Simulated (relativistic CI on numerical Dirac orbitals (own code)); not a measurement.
# Energy levels of Am⁹³⁺

Method of calculation: Dirac-Coulomb-Breit CI, KLI orbitals optimised for each configuration, QED by a radiative potential, unscaled Slater integrals (own radial code, finite nucleus).

CI space: 1s2, 1s.2s, 1s.2p, 1s.3s, 1s.3p, 1s.3d, 1s.4s, 1s.4p, 1s.4d, 1s.4f, 1s.5s, 1s.5p, 1s.5d, 1s.5f, 1s.5g, 1s.6s, 1s.6p, 1s.6d, 2s2. Levels of other configurations are missing.

```tsv
No.	Configuration	Term	J	E (Ry)	%	Next component (%)
1	1s2	1S	0	0.00	100	
2	1s.2s	3S	1	7604.78	100	
3	1s.2p	3P°	1	7615.53	67	33 1P°
4	1s.2p	3P°	0	7624.96	100	
5	1s.2s	1S	0	7625.40	100	
6	1s.2p	3P°	2	7991.94	100	
7	1s.2p	1P°	1	7996.82	67	33 3P°
8	1s.3s	3S	1	9133.72	100	
9	1s.3p	3P°	1	9136.37	67	33 1P°
10	1s.3p	3P°	0	9138.76	100	
11	1s.3s	1S	0	9139.16	100	
12	1s.3p	3P°	2	9248.68	100	
13	1s.3d	3D	2	9249.25	60	40 1D
14	1s.3d	3D	1	9249.93	100	
15	1s.3p	1P°	1	9250.22	67	33 3P°
16	1s.3d	3D	3	9277.34	100	
17	1s.3d	1D	2	9277.75	60	40 3D
18	1s.4s	3S	1	9650.39	100	
19	1s.4p	3P°	1	9651.42	67	33 1P°
20	1s.4p	3P°	0	9652.36	100	
21	1s.4s	1S	0	9652.56	100	
22	1s.4p	3P°	2	9698.15	100	
23	1s.4d	3D	2	9698.40	60	40 1D
24	1s.4d	3D	1	9698.69	100	
25	1s.4p	1P°	1	9698.81	67	33 3P°
26	1s.4d	3D	3	9710.37	100	
27	1s.4f	3F°	3	9710.37	57	43 1F°
28	1s.4f	3F°	2	9710.49	100	
29	1s.4d	1D	2	9710.55	60	40 3D
30	1s.4f	3F°	4	9716.02	100	
31	1s.4f	1F°	3	9716.10	57	43 3F°
32	1s.5s	3S	1	9882.31	100	
33	1s.5p	3P°	1	9882.81	67	33 1P°
34	1s.5p	3P°	0	9883.27	100	
35	1s.5s	1S	0	9883.38	100	
36	1s.5p	3P°	2	9906.41	100	
37	1s.5d	3D	2	9906.54	60	40 1D
38	1s.5d	3D	1	9906.69	100	
39	1s.5p	1P°	1	9906.75	67	33 3P°
40	1s.5d	3D	3	9912.68	100	
41	1s.5f	3F°	3	9912.68	57	43 1F°
42	1s.5f	3F°	2	9912.74	100	
43	1s.5d	1D	2	9912.77	60	40 3D
44	1s.5g	3G	4	9915.58	55	45 1G
45	1s.5f	3F°	4	9915.59	100
```

Energies count from the lowest computed level; ° marks odd parity.

The mean weight of the leading LS term, summed over parents, in these 45 levels is 85 %, and that of the leading jj configuration (from the same eigenvectors) 100 %, so the LS labels are nominal.

At this charge energies of transitions that change n are usually good to better than 1 %, and those within a shell (Δn = 0) to a few per cent.

LS names give the leading component of a level, which can be under half, so a name can repeat, a term be missing and a line seem to break the LS rules.

Cost: a run of the calculation behind this took 1.5 s (wall time) on one thread (processor not recorded).
